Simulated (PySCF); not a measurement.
A species of formula CH14OSSi5 has this rotational fingerprint, computed with PBE0/pcSseg-1 in PySCF (dipole) on a GFN2-xTB geometry, gas phase:

| Item | Value |
| --- | --- |
| Rotational constants | A = 806.8, B = 421.3, C = 297.9 MHz |
| Dipole components | \|μa\| = 1.22 D, \|μb\| = 0.65 D, \|μc\| = 0.02 D |
| Inertial defect | -129.40 u·Å² |
| κ | -0.51 |

Task: Which structure is it? (One computed conformer of each.)
A. `[CH3:1][SiH2:2][Si@H:3]([SiH2:4][O:5][SiH3:6])[S:7][SiH3:8]` with C1–Si2–Si3–Si4 86°, Si2–Si3–Si4–O5 49°, Si3–Si4–O5–Si6 180°, Si2–Si3–S7–Si8 -169°
B. `[CH3:1][Si@H:2]([SiH2:3][O:4][SiH3:5])[S:6][SiH2:7][SiH3:8]` with C1–Si2–Si3–O4 62°, Si2–Si3–O4–Si5 178°, C1–Si2–S6–Si7 -50°, Si2–S6–Si7–Si8 -163°

Result: A. It is C[SiH2][Si@H]([SiH2]O[SiH3])S[SiH3], an asymmetric top, point group C1. The candidates at the same level (rigid rotor, commonest isotopes):

```csv
SMILES,A (MHz),B (MHz),C (MHz),μa (D),μb (D),μc (D),Δ (u·Å²),point group,rotor
C[Si@H]([SiH2]O[SiH3])S[SiH2][SiH3],2607,221.9,210.4,0.72,1.40,0.11,-70.17,C1,near-prolate asymmetric top
C[SiH2][Si@H]([SiH2]O[SiH3])S[SiH3],806.8,421.3,297.9,1.22,0.65,0.02,-129.40,C1,asymmetric top
```

`C[Si@H]([SiH2]O[SiH3])S[SiH2][SiH3]` has A 223 % too high. No structure here is proved a minimum.

Of two timed runs behind this (PBE0/pcSseg-1 NMR shielding; inputs of 22 atoms), the shorter took 48 s of wall time and the longer 1.9 min, on one thread of Arm Neoverse N1 or Arm Neoverse V2. The hosts were shared with other jobs.
